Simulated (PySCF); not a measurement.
HNaO. Atoms are numbered in the order given.

```xyz
3

Na     0.0000     0.0000    -0.9239
O      0.0000     0.0000     1.0233
H      0.0000     0.0000     1.9761
```

Coordinates come from a ωB97X-D3(BJ)/def2-TZVPD optimisation. The isomer is the one that the SMILES or the coordinates give; other isomers of the formula were not compared.

All values below come from B3LYP/def2-TZVPD run with PySCF.

Mulliken values depend strongly on the basis, most of all with diffuse functions as here. ESP charges are fitted to the potential on shells at 1.4 to 2.0 van der Waals radii. Atomic charges (e):

```csv
atom,Mulliken,IAO,meta-Löwdin,ESP fit
Na1,0.95,0.92,0.88,0.93
O2,-1.10,-1.24,-1.17,-1.44
H3,0.15,0.33,0.29,0.50
```
